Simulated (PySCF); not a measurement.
Al(H)2(F)(OMe2) (C2H8AlFO), SMILES COC.[AlH2][F] (of its parts, which are bonded in the computed structure), neutral, multiplicity 1.

Coordinates come from a ωB97X-D3(BJ)/def2-SVP optimisation. The structure was generated by enumeration; whether it is a known compound was not checked.

All values below come from PySCF with M06-2X/def2-TZVP.

Gas-phase values at a fixed geometry.

Estimate the frontier levels, gap, dipole moment and polarisability. (Estimate from the structure and the level; the computed values follow.)


```
Item                                                                                                            Value
---------------------------------------------------------------------------------------------  ----------------------
highest occupied level                                                                                       -8.73 eV
lowest empty level                                                                                            0.93 eV
orbital gap                                                                                                   9.66 eV
dipole moment                                                                                                  5.56 D
quadrupole, principal values (traceless, Buckingham form, about the centre of nuclear charge)   -4.48, 0.56, 3.92 D·Å
mean static polarisability                                                                       55.7 bohr³ (8.25 Å³)
polarisability, principal values                                                               52.3, 56.1, 58.6 bohr³
```
